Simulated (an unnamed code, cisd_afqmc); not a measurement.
System: Ga2H6, charge 0, singlet. Ga2H6 (SMILES [GaH3].[GaH3]).
B3LYP-D3(BJ)/def2-TZVP minimum from the unnamed code:
```xyz
8

Ga     1.3073    -0.0025     0.0010
Ga    -1.3073     0.0025    -0.0010
H      0.0023     1.1770     0.0046
H      1.9571    -0.0093     1.4134
H      1.9593     0.0017    -1.4103
H     -0.0023    -1.1770    -0.0046
H     -1.9593    -0.0017     1.4103
H     -1.9571     0.0093    -1.4134
```
Charge 0, spin multiplicity 1.

Total energies in cc-pVDZ, 12 correlated electrons, 28 frozen orbitals. UHF or UKS for unpaired electrons; spin-orbit terms are left out. Cores are frozen in correlated methods (noble-gas shells, and filled d and f shells in the p block). No relativity. AFQMC/CISD: phaseless, guided by CISD from CCSD amplitudes; bars are statistical, one sigma. Outlying blocks are dropped, and bars are widened where a walk drifts. Over all cases where full CI ran beside it in this data, AFQMC minus full CI had a median of +0.1 mEh and passed +0.4 mEh in a tenth of the cases.

```json
[
 {"method": "HF", "program": "unnamed code", "energy (Eh)": "-3849.88178", "minus CCSDT(Q) (mEh)": "215.63"},
 {"method": "MP2", "program": "unnamed code", "energy (Eh)": "-3850.04699", "minus CCSDT(Q) (mEh)": "50.42"},
 {"method": "CCSD", "program": "unnamed code", "energy (Eh)": "-3850.09253", "minus CCSDT(Q) (mEh)": "4.89"},
 {"method": "CCSD(T)", "program": "unnamed code", "energy (Eh)": "-3850.09635", "minus CCSDT(Q) (mEh)": "1.07"},
 {"method": "CCSDT(Q)", "program": "unnamed code", "energy (Eh)": "-3850.09741", "minus CCSDT(Q) (mEh)": "0.00"},
 {"method": "AFQMC/CISD", "program": "cisd_afqmc", "energy (Eh)": "-3850.0969 ± 0.0002", "minus CCSDT(Q) (mEh)": "0.5 ± 0.2"}
]
```

Rough core times of the unnamed code's runs on a shared machine: CCSD(T) under 20 s, CCSDT(Q) 40 s.
